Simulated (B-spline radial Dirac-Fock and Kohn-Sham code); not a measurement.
**Subshell photoionisation cross sections of Cm⁴⁺ against photon energy**

System: curium as Cm⁴⁺, configuration [Rn] 5f6.

Level of theory: independent-particle photoionisation in a Dirac-Hartree-Slater potential with a Latter tail, all multipoles, thresholds from Dirac-Fock ΔSCF; an atomic code on a B-spline grid. Values are in kb; a dash marks an energy below the computed threshold.

| hν (eV) | 2p1/2 | 4p3/2 | 5s | 5d5/2 | 6s |
| --- | --- | --- | --- | --- | --- |
| 159 | – | – | – | – | 48.8 |
| 192 | – | – | – | 617 | 38.8 |
| 246 | – | – | – | 220 | 28.6 |
| 311 | – | – | – | 158 | 21.7 |
| 323 | – | – | – | 157 | 20.7 |
| 399 | – | – | – | 161 | 16.2 |
| 799 | – | – | 24.3 | 124 | 6.49 |
| 826 | – | – | 23.4 | 120 | 6.19 |
| 1840 | – | 89.4 | 7.95 | 39.8 | 1.88 |
| 1880 | – | 86.8 | 7.71 | 38.3 | 1.82 |
| 3110 | – | 40.5 | 3.59 | 14.5 | 0.808 |
| 3540 | – | 32.7 | 2.90 | 10.9 | 0.652 |
| 4280 | – | 23.4 | 2.12 | 7.10 | 0.475 |
| 6840 | – | 9.47 | 0.963 | 2.20 | 0.213 |
| 21200 | – | 0.728 | 0.117 | 0.0735 | 0.0254 |
| 27100 | 6.18 | 0.389 | 0.0711 | 0.0321 | 0.0155 |
| 86500 | 0.286 | 0.0150 | 0.00567 | 0.000479 | 0.00123 |
| 95600 | 0.216 | 0.0112 | 0.00450 | 0.000329 | 0.000977 |

At 95600 eV the multipoles beyond E1 give 25.4 % of 2p1/2, 29.9 % of 4p3/2, 8.4 % of 5s, 52.0 % of 5d5/2, 8.4 % of 6s.

Run: 6.5 s of CPU time on 1 thread of Intel(R) Xeon(R) Platinum 8375C CPU @ 2.90GHz (shared host), peak memory 0.52 GiB.
